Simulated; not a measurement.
Isolated molecules relaxed with PBE0-D4/def2-TZVP; ΔE leaves out vibrations. CCSD(T)/CBS is the MP2 limit (def2-TZVPP, def2-QZVPP) plus CCSD(T) − MP2 in def2-TZVPP, frozen cores. This one scheme is used for every species. DFT in def2-TZVPP. B3LYP here is the variant with VWN-RPA as its local correlation; programs differ in this. Each species was taken in one conformer, which may not be the lowest.

Consider the ligand exchange at the Si–N bond: `C=C=N[SiH2]Cl` + ethanol → `CCO[SiH2]Cl` + `C=C=N`.

| level | ΔE (kcal/mol) | difference from CCSD(T)/CBS |
| --- | --- | --- |
| PBE-D4 | -7.8 | 1.2 |
| PBE0-D4 | -7.7 | 1.3 |
| B3LYP-D4 | -8.7 | 0.3 |
| ωB97X-V | -9.1 | -0.1 |
| ωB97M-V | -9.1 | -0.1 |
| B2PLYP | -8.7 | 0.3 |
| PBE | -7.6 | 1.4 |
| r2SCAN | -8.6 | 0.4 |
| PBE0 | -7.6 | 1.4 |
| MP2/def2-TZVPP | -8.1 | 0.9 |
| CCSD/def2-TZVPP | -9.4 | -0.4 |
| CCSD(T)/def2-TZVPP | -9.2 | -0.2 |
| HF/def2-QZVPP | -9.2 | -0.2 |
| SCS-MP2/def2-QZVPP | -8.6 | 0.4 |
| HF/CBS(def2) | -9.2 | -0.2 |
| CCSD/CBS(def2) | -9.1 | -0.1 |
| CCSD(T)/CBS | -9.0 | 0 |

Largest T1 diagnostic among the species: 0.015.

CCSD(T)/CBS has its own doubt, a few kJ/mol and more with outer-core shells, so smaller differences from it don't rank the levels.

Wall times of runs on species here (6 to 12 atoms): PBE-D4/def2-TZVPP single point (4 runs), 0.6 to 4.7 s each; PBE0-D4/def2-TZVP vibrational analysis (3 runs), 15 s to 5.1 min each. They ran on 2 to 4 threads of various Arm Neoverse and Intel Xeon processors (where recorded). Some hosts were shared, and the program was a development build.
